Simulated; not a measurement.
Species: Bh XXIV. Configuration: [Xe] 4f14 5d(3/2: 3, 5/2: 6) 5f(5/2: 5, 7/2: 0) 6s2 (not the ground configuration). Calculated with a radial shooting solver on a logarithmic mesh with Libxc functionals: Dirac Kohn-Sham, BLYP, spin-unpolarised, spherical densities, finite nucleus; Fermi nuclear charge, rms radius 5.97 fm (estimated from 0.836 A^(1/3) + 0.57 fm).

Normalised radial functions P(r) = r R(r) (large component), r in bohr:

r,5f5/2,5f7/2
0.0007122,0.0000,0.0000
0.0009349,0.0000,0.0000
0.001227,0.0000,0.0000
0.001624,0.0000,0.0000
0.002131,0.0000,0.0000
0.002797,0.0000,0.0000
0.003701,0.0000,0.0000
0.004858,0.0001,0.0000
0.006428,0.0001,0.0001
0.008437,0.0004,0.0002
0.01107,0.0009,0.0006
0.01465,0.0023,0.0017
0.01923,0.0056,0.0045
0.02545,0.0139,0.0116
0.0334,0.0321,0.0279
0.04384,0.0710,0.0635
0.05801,0.1500,0.1375
0.07614,0.2841,0.2661
0.09995,0.4808,0.4588
0.1322,0.7063,0.6870
0.1736,0.8278,0.8223
0.2297,0.6704,0.6896
0.3015,0.1391,0.1820
0.3957,-0.6301,-0.5808
0.5236,-1.2662,-1.2367
0.6872,-1.3617,-1.3636
0.902,-0.9560,-0.9770
1.193,-0.4132,-0.4311
1.567,-0.1040,-0.1110
2.073,-0.0118,-0.0129
2.721,-0.0005,-0.0006

5f5/2: eigenvalue -543.11 eV, 1 radial node at r = 0.318 bohr, <r> = 0.672 bohr, 90 % of the charge inside 0.980 bohr. 5f7/2 (empty): eigenvalue -536.82 eV, 1 radial node at r = 0.323 bohr, <r> = 0.681 bohr, 90 % of the charge inside 0.992 bohr.

Time and hardware: the calculation behind this needed 0.13 s (wall time) on one thread (processor not recorded).
